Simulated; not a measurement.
Eight cases of atomisation energy with Al to Br (electronic energies, kJ/mol), geometries: B3LYP-D3(BJ)/def2-TZVP. Functionals by the program in def2-TZVPD; columns hold the difference against the high level (AFQMC by cisd_afqmc): A = CCSD(T)/CBS(cc-pV(Q+d)Z,cc-pV(5+d)Z) + [CCSDT(Q) - CCSD(T)]/cc-pV(T+d)Z + core + X2C; B = CCSD(T)/CBS(cc-pV(T+d)Z,cc-pV(Q+d)Z) + [CCSDT(Q) - CCSD(T)]/cc-pV(D+d)Z + core + X2C; C = CCSD(T)/CBS(cc-pVQZ,cc-pV5Z) + [CCSDT(Q) - CCSD(T)]/cc-pVTZ + [CCSDTQ - CCSDT(Q)]/cc-pVDZ; D = CCSD(T)/CBS(cc-pVTZ,cc-pVQZ) + [CCSDT(Q) - CCSD(T)]/cc-pVDZ. The cases were drawn at random from those of this class that have a high level and all functionals, leaving out states under which another spin lies or may lie. Left out are anions, K, Ca, elements past Kr, ionisation of Li, Na and Mg, pi-pi* triplets of linear molecules and other triplets made from a closed-shell parent. Runs that doubt their state, and full CI more than 15 mEh from coupled cluster, are set aside; a case stays where another high level and all functionals remain. AFQMC serves as high level only in triple zeta or larger, with a steady walk, a bar under 0.8 kcal/mol and agreement with other high levels or trials where they ran; where none ran, an unstable determinant or (outside 3d species) a high T1 diagnostic also bars it, so strongly correlated cases are thinned. No case was kept or dropped by the size of a functional's miss. Each difference is the functional minus the high level; affinities count positive where energy is released, gaps as the second state minus the first. Radicals and triplets start from unrestricted determinants; spin-orbit coupling is neglected. Cores are frozen in correlated methods (noble-gas shells, and filled d and f shells in the p block). Rows without X2C or -DK are non-relativistic. CBS(X,Y): correlation extrapolated as X^-3, Hartree-Fock from the larger set (Q,5: extrapolated as (X+1)exp(-9√X)). A bracket is a step between two methods taken in the basis named. The functionals are non-relativistic, so their differences from A and B include scalar relativity; those from C and D, which are non-relativistic too, don't. '+ core + X2C': CCSD(T) terms for core correlation (cc-pwCVTZ, 1s frozen past Ne) and scalar relativity (cc-pVTZ-DK). Where a partner has so few electrons that a lower coupled-cluster level is exact, that level stands in. The UHF reference of CH3GeO (O=[CH][GeH2], doublet) is spin-contaminated (<S^2> up to 0.07 over the pure value in the sets run).

```csv
case,level,value
"BGeH3F (SMILES F[B][GeH3], doublet)",D,1737.6
SiNH2F (SMILES F[Si]N),A,1833.6
H4GeO (SMILES [OH][GeH3]),C,1757.0
"CH4ClSi (SMILES C[SiH]Cl, doublet)",B,2300.7
GeN2H4 (SMILES [NH2][Ge][NH2]),D,2274.1
"BH2Se2 (SMILES [Se]B[SeH], doublet)",D,1410.1
AlSiOH5 (SMILES [O]([AlH2])[SiH3]),B,2525.1
"CH3GeO (SMILES O=[CH][GeH2], doublet)",D,1936.8
```

Task: Predict the difference of PBE, PBE0, B3LYP for each case and sum up.

Result: 
| case | PBE | PBE0 | B3LYP |
|---|---|---|---|
| BGeH3F (SMILES F[B][GeH3], doublet) | 31.0 | 3.8 | -1.0 |
| SiNH2F (SMILES F[Si]N) | 21.1 | -38.7 | -16.0 |
| H4GeO (SMILES [OH][GeH3]) | -26.2 | -53.1 | -33.2 |
| CH4ClSi (SMILES C[SiH]Cl, doublet) | 5.9 | -9.2 | -30.6 |
| GeN2H4 (SMILES [NH2][Ge][NH2]) | 52.5 | -22.1 | 4.3 |
| BH2Se2 (SMILES [Se]B[SeH], doublet) | 54.5 | 25.2 | 1.8 |
| AlSiOH5 (SMILES [O]([AlH2])[SiH3]) | -75.1 | -86.7 | -40.2 |
| CH3GeO (SMILES O=[CH][GeH2], doublet) | 67.5 | -1.1 | -6.1 |
PBE: mean +16.4, mean absolute 41.7, median absolute 41.8, largest -75.1; PBE0: mean -22.7, mean absolute 30.0, median absolute 23.6, largest -86.7; B3LYP: mean -15.1, mean absolute 16.7, median absolute 11.0, largest -40.2 kJ/mol. PBE lies above in 6 and below in 2 of the eight.
